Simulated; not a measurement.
Consider the formal exchange of groups at a Te–C bond: `C[Te]C=N` + `N[SiH2]F` → `C[Te][SiH](N)F` + `C=N`.

Program: an electronic-structure code. Geometries: PBE0-D4/def2-TZVP. ΔE: electronic, gas phase. CCSD(T)/CBS adds triple-zeta CCSD(T) − MP2 to the extrapolated MP2 energy (def2 sets, frozen cores). This one scheme is used for every species. DFT in def2-TZVPP. Elements past krypton have def2 core potentials. For Te outer-core shells are correlated without core-valence functions, which leaves a few kJ/mol of doubt a bond. Each species was taken in one conformer, which may not be the lowest.

`C[Te]C=N`:

Cartesian coordinates in Å:
```
C 1.729 0.007 -0.302
Te 0.208 1.488 -0.053
C -1.321 0.076 0.230
N -2.511 0.431 0.434
H 2.663 0.540 -0.473
H 1.506 -0.615 -1.166
H 1.817 -0.593 0.601
H -0.964 -0.962 0.179
H -3.128 -0.373 0.551
```

`N[SiH2]F`:

Cartesian coordinates in Å:
```
N 0.478 0.564 -0.743
Si -0.189 -0.363 0.511
F -1.776 -0.577 0.413
H 0.640 0.182 -1.660
H 0.398 1.567 -0.764
H 0.045 0.345 1.788
H 0.404 -1.717 0.454
```

`C[Te][SiH](N)F`:

Cartesian coordinates in Å:
```
C -0.442 -0.130 -1.993
Te -0.603 1.667 -0.820
Si -0.267 0.523 1.342
N 1.081 -0.509 1.212
F -1.469 -0.444 1.773
H 0.244 -0.808 -1.491
H -1.425 -0.582 -2.094
H -0.050 0.153 -2.967
H -0.230 1.582 2.381
H 1.225 -1.262 1.865
H 1.937 -0.190 0.792
```

`C=N`:

Cartesian coordinates in Å:
```
C -0.067 0.312 0.225
N 0.653 -0.380 -0.545
H -1.083 0.045 0.540
H 0.331 1.249 0.618
H 0.166 -1.226 -0.839
```

Is it downhill or uphill in electronic energy at CCSD(T)/CBS, and by how much? (An estimate is asked.)

The program gave: Downhill: ΔE = -0.75 eV.

What do these levels give: B2PLYP, PBE, PBE0, SCS-MP2/def2-TZVPP, HF/def2-QZVPP, MP2/CBS(def2)? (Best estimate.)

The program gave: B2PLYP -0.68, PBE -0.65, PBE0 -0.73, SCS-MP2/def2-TZVPP -0.70, HF/def2-QZVPP -0.78, MP2/CBS(def2) -0.76 eV.

Largest T1 diagnostic among the species: 0.012.

The D4 term adds −0.06 eV with B3LYP and −0.04 eV with PBE0; it sums over pairs of atoms, weighted by their polarisabilities, and B3LYP, whose exchange is more repulsive, gets the larger term. In def2-TZVPP, CCSD(T) changes the Hartree–Fock value by +0.07 eV (the triples alone add +0.02 eV) and MP2 changes it by +0.07 eV.

B3LYP here is the variant with VWN-RPA as its local correlation; programs differ in this.

Wall-clock times of runs on species here (5 to 11 atoms): PBE0-D4/def2-TZVPP single point (4 runs), 0.8 to 6 s each on 2 to 4 threads; CCSD(T)/def2-QZVPP single point, 21 s on 2 threads; PBE0-D4/def2-TZVP relaxation (4 runs), 8.5 s to 2.4 min each on 2 to 4 threads, plus one NVIDIA H100 GPU for one of the runs; CCSD(T)/def2-TZVPP single point (4 runs), 2.5 to 78 s each on 2 to 4 threads, plus one NVIDIA H100 GPU for one of the runs. They ran on AMD EPYC 7R13 or Arm Neoverse V2 (where recorded). Some hosts and some GPUs were shared, so the times are rough. The program was a development build.
